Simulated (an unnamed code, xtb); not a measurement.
One start relaxed at several levels (xtb for GFN2-xTB, else the unnamed code in def2-TZVP; correlated levels with the program's default frozen cores; the unnamed code runs unrestricted): [SH2]+, start shape: linear.

```xyz
3

S      0.0000     0.0000     0.0000
H      0.4053     0.8592     0.9044
H     -0.4053    -0.8592    -0.9044
```
Charge +1, spin multiplicity 2.

The start has about D∞h symmetry, which a relaxation tends to keep; saddle points are then followed down their imaginary modes, and whether a run stops on one can hang on numerical noise. Bonds are judged by distance (1.2 times the sum of covalent radii, 1.32 for bridging hydrogen, 1.5 where pieces are held stiffly; atoms across a flat four-ring of two O, N, S or halogen bridges, and doubly bridged s-block atoms, are not joined).

The multiplicity alone is fixed; the levels may sit in different spatial states.

| level | first stationary point | lowering from it (kcal/mol) | final structure | point group | S–H bonds (Å) | lowest mode (cm⁻¹) | rough cost (core-s, shared machine) |
|---|---|---|---|---|---|---|---|
| GFN2-xTB | saddle of order 2, 1501i, 1501i cm⁻¹ | 50.2 | same bonds, bent, 93° | C2v | 1.364 | 1057 | - |
| HF | saddle of order 2, 1986i, 1359i cm⁻¹ | 74.3 | same bonds, bent, 95° | C2v | 1.343 | 1293 | 7 |
| MP2 | saddle of order 2, 1330i, 1138i cm⁻¹ | 67.4 | same bonds, bent, 93° | C2v | 1.355 | 1213 | 10 |
| CCSD(T) | saddle of order 2, 1780i, 1112i cm⁻¹ | 67.2 | same bonds, bent, 93° | C2v | 1.361 | 1200 | 80 |

GFN2-xTB: This xTB method has no spin polarisation; the multiplicity only sets the occupations.
HF: At the end point <S²> = 0.77.
HF, MP2, CCSD(T): At the first point: This linear structure has bending modes that are not degenerate, as happens for one component of a Π or Δ state; one real determinant describes such a state only in part.
HF, MP2, CCSD(T): At the first point: The multiplicity was held at 2; other spin states were not compared, and one may lie lower.
MP2, CCSD(T): At the end point <S²> of the reference = 0.77.
